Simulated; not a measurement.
Ideal-gas functions of ClH4N2SV, SMILES `[NH2][V]([NH2])(=[S])[Cl]` at 800 K and 1 bar, from a frequency run at PBE0-D4/def2-TZVP.

Molar mass 150.51 g/mol, point group Cs (symmetry number 1), electronic degeneracy 1, moments of inertia 191.632, 285.174, 319.279 u Å². Harmonic wavenumbers (cm⁻¹, unscaled): 136, 143, 185, 204, 205, 230, 372, 431, 445, 489, 560, 575, 684, 758, 777, 1515, 1521, 3556, 3560, 3679, 3679.

Use S(trans) = R[1.5 ln M + 2.5 ln T − 1.1517]; rotational temperatures θ = 24.2544 K / I; S(rot) = R[ln(√π/σ · √(T³/θAθBθC)) + 1.5]; for each mode x = 1.438777 ν̃/T, S = R[x/(eˣ − 1) − ln(1 − e⁻ˣ)] and H = RT x/(eˣ − 1); 1 cm⁻¹ = 0.0119627 kJ/mol; R = 8.31446 J/(mol·K).

Question: By hand: the entropy, in J/(mol·K).

Answer: Translation 191.9. Rotation: θ = 0.1266, 0.0851, 0.076 K, giving 130.1. Vibration, mode by mode: 20.04, 19.63, 17.50, 16.70, 16.66, 15.71, 11.81, 10.64, 10.38, 9.65, 8.60, 8.40, 7.10, 6.35, 6.18, 2.15, 2.14, 0.10, 0.10, 0.08, 0.08, in all 190.0. Electronic 0.0. Sum 512.0 J/(mol·K).

Question: By hand: H − E and G − E in kJ/mol, counted from the electronic energy.

Answer: Zero-point energy ½ × 23704 × 0.0119627 = 141.8; thermal vibration 71.2; translation, rotation and pV give 4 RT = 26.6. H − E = 239.6 kJ/mol, and G − E = 239.6 − 800 × 512.0/1000 = -170.0 kJ/mol.

Vibration gives 37 % of the entropy, 39.7 J/(mol·K) of it from the modes under 150 cm⁻¹: soft modes count most, and the harmonic formula is weakest for them. The sum counts one conformer and one mirror image; others add a mixing term.

Wall-clock times of runs on this molecule (9 atoms): PBE0-D4/def2-TZVP relaxation, 33 s; PBE0-D4/def2-TZVP vibrational analysis, 2.8 min. They ran on 4 threads of Arm Neoverse V2. The hosts were shared with other jobs. The program was a development build.
